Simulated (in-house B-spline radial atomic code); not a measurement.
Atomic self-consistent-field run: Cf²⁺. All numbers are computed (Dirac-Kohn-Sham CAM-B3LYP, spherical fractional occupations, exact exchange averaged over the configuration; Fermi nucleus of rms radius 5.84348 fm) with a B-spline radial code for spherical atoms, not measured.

Command:
```bash
python run_scf.py task.json out
```
Settings (nuclear radius in fm, mass in u):
```
Z                98
configuration    [Rn] 5f10
hamiltonian      dirac
method           camb3lyp
spin_polarised   False
nucleus          fermi
rms_radius       5.84348
atomic_mass      251.07959
speed_of_light   137.035999084
exact_exchange   averaged over the configuration
```

Output (hartree, bohr):
```
 radial grid: 80 intervals, B-splines of order 8, outer radius 60 bohr

 iter        energy (Eh)    residual
    1      -33048.123782    2.09e+00
    2      -33060.618574    7.73e-01
    3      -33073.721288    1.72e-01
    4      -33074.477353    5.58e-02
    5      -33074.563907    3.51e-02
    6      -33074.579984    4.47e-03
    7      -33074.579946    2.61e-03
    8      -33074.580248    7.41e-04
    9      -33074.580271    4.21e-05
   10      -33074.580271    5.61e-06
   11      -33074.580271    2.45e-07

 total energy                    -33074.58027
 kinetic                           41974.1190
 electron-nucleus                 -86689.8467
 Hartree                           12179.3715
 exact exchange                     -106.9356
 exchange-correlation               -431.2885

 first-order corrections (not in the total)
   Gaunt                            53.1134
   retardation                      -5.5573
   frequency dependence             -1.3563
   self-energy                      44.9271
   Uehling                         -12.4129
   Wichmann-Kroll                    0.7067
   recoil                            0.0396

 orbital      occ     eigenvalue          <r>       <r^2>       <1/r>     <1/r^2>       r_max    small
 1s1/2      2.000     -4972.0736    0.0124026 0.000218132     137.748     54753.1    0.007214  1.48e-01
 2s1/2      2.000      -953.5328    0.0511611  0.00317653      35.367     9251.44     0.04397  3.53e-02
 2p1/2      2.000      -922.4549    0.0410102  0.00215282     35.3934     3036.55     0.03076  3.55e-02
 2p3/2      4.000      -728.8623    0.0520875  0.00330969     24.5285     828.692      0.0405  2.92e-02
 3s1/2      2.000      -246.5469     0.133597   0.0205997     12.7706     2214.28      0.1246  1.22e-02
 3p1/2      2.000      -232.1081     0.124958   0.0183599     12.6928     758.525      0.1148  1.22e-02
 3p3/2      4.000      -186.6870     0.144775   0.0243967     9.81075     210.354      0.1339  1.03e-02
 3d3/2      4.000      -163.9073     0.124387   0.0181628     9.71129     119.273      0.1025  1.02e-02
 3d5/2      6.000      -155.0568     0.130126   0.0197499      9.1703     103.532      0.1075  9.79e-03
 4s1/2      2.000       -65.8171       0.2887   0.0942603     5.47858     618.469      0.2764  4.55e-03
 4p1/2      2.000       -59.1222     0.285854   0.0931771     5.37314     210.275      0.2716  4.45e-03
 4p3/2      4.000       -46.8785     0.323761     0.11909     4.39046      59.383      0.3079  3.74e-03
 4d3/2      4.000       -36.2600     0.318077    0.116548      4.2153     32.4747      0.2948  3.52e-03
 4d5/2      6.000       -34.0599     0.329086    0.124519     4.02479     28.2501       0.305  3.35e-03
 5s1/2      2.000       -15.5566     0.590831    0.390448     2.47115     167.771      0.5651  1.54e-03
 5p1/2      2.000       -12.8086     0.609812    0.417829     2.36058     54.7834      0.5775  1.44e-03
 5p3/2      4.000        -9.6986     0.689918    0.534471     1.98773      15.658      0.6503  1.18e-03
 4f5/2      6.000       -20.0655     0.313056    0.114077     3.77849      17.235      0.2557  3.01e-03
 4f7/2      8.000       -19.4639     0.318348    0.117812     3.70704      16.517        0.26  2.94e-03
 5d3/2      4.000        -5.6476     0.759227     0.65514     1.76648     7.61145      0.6915  9.68e-04
 5d5/2      6.000        -5.1827     0.787211    0.704387     1.69054     6.59559      0.7149  9.09e-04
 6s1/2      2.000        -2.7460      1.31281     1.92959     1.02371     33.3277       1.193  3.68e-04
 6p1/2      2.000        -1.9102      1.45813     2.39538    0.910918     9.41873       1.293  2.96e-04
 6p3/2      4.000        -1.4168      1.72447     3.35525    0.747434     2.47605       1.506  2.09e-04
 5f5/2      4.286        -0.8261      1.15869     1.65813     1.16042     2.36881      0.8634  4.63e-04
 5f7/2      5.714        -0.7653      1.20199     1.79716     1.12224     2.20721      0.8818  4.37e-04
```

Cost of the run: 34 s on 1 thread of Arm Neoverse N1, on a shared host.

For the Dirac Hamiltonian the kinetic term is c α·p + (β - 1)c².
